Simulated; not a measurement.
The numbers below are computed, except where a source is named.
Ionisation of the protactinium ion Pa3+, [Rn] 5f2, to [Rn] 5f1 as the strength of local exchange is varied. Level of theory: Dirac Kohn-Sham, Slater X-alpha exchange (alpha = 2/3 is LDA exchange), no correlation, spin-unpolarised, spherical densities, finite nucleus; open shells are shared between the two j in proportion to 2j + 1; Fermi nuclear charge, rms radius 5.6995 fm (a radial shooting solver on a logarithmic mesh with Libxc functionals).

alpha  E(Pa3+) (hartree)  exchange (hartree)  IE (eV)  -e of the level emptied (eV)  <r> of it (bohr)
0.667        -27262.0101           -445.0507   29.404                22.441 (5f7/2)             1.524
0.72         -27297.3968           -481.0372   30.612                23.530 (5f7/2)             1.497
0.734        -27306.7519           -490.5583   30.935                23.822 (5f7/2)             1.490
0.797        -27348.8894           -533.4819   32.413                25.165 (5f7/2)             1.461
0.826        -27368.3078           -553.2837   33.106                25.797 (5f7/2)             1.448
0.843        -27379.6973           -564.9044   33.516                26.172 (5f7/2)             1.441
0.846        -27381.7078           -566.9560   33.588                26.238 (5f7/2)             1.440
0.857        -27389.0805           -574.4813   33.855                26.482 (5f7/2)             1.435

NIST Atomic Spectra Database: 30.9 +/- 0.4 eV (semi-empirical). The Delta-SCF value meets it near alpha = 0.73. Spin polarisation and multiplet splitting are left out, so open shells lie too high by an amount that depends on their filling. Sharing an open shell by 2j + 1 raises it above the true ground level by a part of the spin-orbit splitting, which enters the differences from NIST.

Beside tabulated values, note that spin-unpolarised runs miss the spin-polarisation part of the exchange energy of open shells.

Timing: 16 timed runs behind this took 0.23 to 0.25 s of wall time each (median 0.23 s), on one thread (processor not recorded).
